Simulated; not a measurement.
Neutral livermorium, configuration [Rn] 5f14 6d10 7s2 7p3 6f1 (a chosen configuration; the ground configuration is not known).

Calculated with a radial shooting solver on a logarithmic mesh with Libxc functionals: Dirac Kohn-Sham, AM05, spin-unpolarised, spherical densities, point nucleus; open shells fill j = l - 1/2 first.

Energy parts (eV):
part                       energy
total                 -1428351.67
kinetic                2218168.57
electron-nucleus      -4125671.35
Hartree                 499231.99
exchange-correlation    -20080.88

Orbitals (lengths in bohr, moments of r in powers of bohr):
\begin{tabular}{lrrr}
orbital & occ. & eigenvalue (eV) & <1/r> \\ \hline
1s1/2 & 2 & -213439.1 & 215.5 \\
2s1/2 & 2 & -44217.15 & 58.47 \\
2p1/2 & 2 & -42820.10 & 57.85 \\
2p3/2 & 4 & -29386.94 & 29.99 \\
3s1/2 & 2 & -11943.11 & 19.96 \\
3p1/2 & 2 & -11338.84 & 19.70 \\
3p3/2 & 4 & -8065.037 & 12.28 \\
3d3/2 & 4 & -7256.809 & 12.18 \\
3d5/2 & 6 & -6731.080 & 11.21 \\
4s1/2 & 2 & -3481.972 & 8.348 \\
4p1/2 & 2 & -3199.137 & 8.174 \\
4p3/2 & 4 & -2254.615 & 5.665 \\
4d3/2 & 4 & -1858.352 & 5.500 \\
4d5/2 & 6 & -1714.125 & 5.150 \\
4f5/2 & 6 & -1195.237 & 4.944 \\
4f7/2 & 8 & -1152.289 & 4.814 \\
5s1/2 & 2 & -946.5860 & 3.837 \\
5p1/2 & 2 & -821.0525 & 3.698 \\
5p3/2 & 4 & -542.4708 & 2.729 \\
5d3/2 & 4 & -372.7627 & 2.532 \\
5d5/2 & 6 & -334.9420 & 2.386 \\
5f5/2 & 6 & -132.2640 & 2.044 \\
5f7/2 & 8 & -123.7386 & 1.990 \\
6s1/2 & 2 & -196.3115 & 1.729 \\
6p1/2 & 2 & -149.4732 & 1.606 \\
6p3/2 & 4 & -85.8113 & 1.197 \\
6d3/2 & 4 & -33.5581 & 0.9586 \\
6d5/2 & 6 & -27.9847 & 0.8903 \\
6f5/2 & 1 & -0.4390 & 0.06340 \\
7s1/2 & 2 & -26.1605 & 0.6758 \\
7p1/2 & 2 & -15.0847 & 0.5649 \\
7p3/2 & 1 & -8.0102 & 0.4017 \\
\end{tabular}

The highest occupied level is 6f5/2 at -0.439 eV. The density falls to 0.001 e/bohr^3 at r = 4.33 bohr.

Empty levels of this run are not shown, since the potential may be unsettled where no density lies.

Timing: the run behind this took 0.55 s of wall time on one thread (processor not recorded).
